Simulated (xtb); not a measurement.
xtb input (GFN2-xTB):

```bash
xtb mol.xyz --gfn 2 --sp --chrg 0 --uhf 2
```
mol.xyz:
```
4

Sb     0.07980027     0.06386829     0.02720555
F     -1.36203063    -1.09010362    -0.46434421
F     -0.74203676     1.85000802     0.17766240
F      1.65186583    -1.12182472     0.13251701
```

End of the output:

```
         :::::::::::::::::::::::::::::::::::::::::::::::::::::
         ::                     SUMMARY                     ::
         :::::::::::::::::::::::::::::::::::::::::::::::::::::
         :: total energy             -16.394982252447 Eh    ::
         :: gradient norm              0.080330489657 Eh/a0 ::
         :: HOMO-LUMO gap              3.494121767876 eV    ::
         ::.................................................::
         :: SCC energy               -16.398854964684 Eh    ::
         :: -> isotropic ES            0.055163918686 Eh    ::
         :: -> anisotropic ES          0.001157328561 Eh    ::
         :: -> anisotropic XC         -0.005375244206 Eh    ::
         :: -> dispersion             -0.001643950253 Eh    ::
         :: repulsion energy           0.003872712237 Eh    ::
         :: add. restraining           0.000000000000 Eh    ::
         :: total charge              -0.000000000000 e     ::
         :::::::::::::::::::::::::::::::::::::::::::::::::::::

           -------------------------------------------------
          |                Property Printout                |
           -------------------------------------------------

    * Orbital Energies and Occupations

         #    Occupation            Energy/Eh            Energy/eV
      -------------------------------------------------------------
         1        2.0000           -0.9544478             -25.9718
         2        2.0000           -0.8476071             -23.0646
         3        2.0000           -0.8393209             -22.8391
         4        2.0000           -0.7629802             -20.7617
         5        2.0000           -0.5700254             -15.5112
         6        2.0000           -0.5655269             -15.3888
         7        2.0000           -0.5525966             -15.0369
         8        2.0000           -0.5460502             -14.8588
         9        2.0000           -0.5453854             -14.8407
        10        2.0000           -0.5437005             -14.7948
        11        2.0000           -0.5410984             -14.7240
Note: The following floating-point exceptions are signalling: IEEE_UNDERFLOW_FLAG IEEE_DENORMAL
normal termination of xtb
        12        2.0000           -0.5405075             -14.7080
        13        1.0000           -0.4640290             -12.6269
        14        1.0000           -0.3819412             -10.3931 (HOMO)
        15                         -0.2535346              -6.8990 (LUMO)
        16                         -0.1499385              -4.0800
        17                         -0.0461750              -1.2565
        18                         -0.0220164              -0.5991
        19                          0.1446623               3.9365
        20                          0.1752205               4.7680
        21                          0.6999076              19.0455
      -------------------------------------------------------------
                  HL-Gap            0.1284066 Eh            3.4941 eV
             Fermi-level           -0.4100031 Eh          -11.1568 eV

     #   Z          covCN         q      C6AA      α(0)
     1  51 Sb       2.154     0.568   375.975    37.864
     2   9 F        0.720    -0.191    11.154     3.944
     3   9 F        0.717    -0.189    11.127     3.939
     4   9 F        0.717    -0.189    11.127     3.939

 Mol. C6AA /au·bohr⁶  :        827.634275
 Mol. C8AA /au·bohr⁸  :      57121.641332
 Mol. α(0) /au        :         49.685991

Wiberg/Mayer (AO) data.
largest (>0.10) Wiberg bond orders for each atom

 ---------------------------------------------------------------------------
     #   Z sym  total        # sym  WBO       # sym  WBO       # sym  WBO
 ---------------------------------------------------------------------------
     1  51 Sb   2.687 --     2 F    0.998     3 F    0.844     4 F    0.844
     2   9 F    1.250 --     1 Sb   0.998     4 F    0.126     3 F    0.126
     3   9 F    1.151 --     1 Sb   0.844     4 F    0.181     2 F    0.126
     4   9 F    1.151 --     1 Sb   0.844     3 F    0.181     2 F    0.126
 ---------------------------------------------------------------------------

Topologies differ in total number of bonds
Writing topology from bond orders to xtbtopo.mol

molecular dipole:
                 x           y           z       tot (Debye)
 q only:        0.254       0.203       0.087
   full:        0.293       0.234       0.100       0.986
molecular quadrupole (traceless):
                xx          xy          yy          xz          yz          zz
 q only:       -1.395       1.752      -2.135      -0.729      -0.695       3.530
  q+dip:       -1.953       2.404      -2.966      -1.025      -0.975       4.919
   full:       -1.736       2.996      -3.013      -0.830      -0.824       4.749

           -------------------------------------------------
          | TOTAL ENERGY              -16.394982252447 Eh   |
          | GRADIENT NORM               0.080330489657 Eh/α |
          | HOMO-LUMO GAP               3.494121767876 eV   |
           -------------------------------------------------

------------------------------------------------------------------------
------------------------------------------------------------------------
 total:
 SCF:
```
